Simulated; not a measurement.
Consider the adduct formation: `CB(C)O` + NH₃ → `C[B-](C)([NH3+])O`.

Isolated molecules relaxed with PBE0-D4/def2-TZVP; ΔE leaves out vibrations. CCSD(T)/CBS is the MP2 limit (def2-TZVPP, def2-QZVPP) plus CCSD(T) − MP2 in def2-TZVPP, frozen cores. This one scheme is used for every species. Functionals use def2-TZVPP. Each species was taken in one conformer, which may not be the lowest.

```
            species  revPBE energy (Eh)
           `CB(C)O`          -180.58437
                NH₃           -56.56749
`C[B-](C)([NH3+])O`          -237.15236
```

Work out ΔE.

ΔE = (-237.15236) − (-180.58437) − (-56.56749) = -0.00050 Eh = -1.3 kJ/mol. CCSD(T)/CBS gives -26.6 kJ/mol.

What do rigid-rotor, harmonic-oscillator terms from PBE0-D4/def2-TZVP frequencies (298.15 K, 1 bar) make of the CCSD(T)/CBS value? (Estimate.)

The calculation gave: ΔZPE = +13.7 kJ/mol, ΔH = -17.8 kJ/mol, ΔS = -163 J/(mol·K), ΔG = +30.8 kJ/mol.

Largest T1 diagnostic among the species: 0.011.

The D4 term adds −15.8 kJ/mol with B3LYP and −8.5 kJ/mol with PBE0; it sums over pairs of atoms, weighted by their polarisabilities, and B3LYP, whose exchange is more repulsive, gets the larger term. From BLYP to BHLYP (50 % exact exchange), in def2-TZVPP and without D4, ΔE moves by −15.1 kJ/mol.

B3LYP here is the variant with VWN-RPA as its local correlation; programs differ in this.

Wall times of runs on species here (4 to 15 atoms): PBE0-D4/def2-TZVPP single point (3 runs), 0.46 to 3.4 s each; MP2/def2-QZVPP single point (2 runs), 31 to 32 s each; PBE0-D4/def2-TZVP relaxation (3 runs), 2.4 to 78 s each; PBE0-D4/def2-TZVP vibrational analysis (3 runs), 7.5 s to 3.3 min each. They ran on 2 to 4 threads of AMD EPYC 7R13 or Arm Neoverse V2 (where recorded). Some hosts were shared, and the program was a development build.
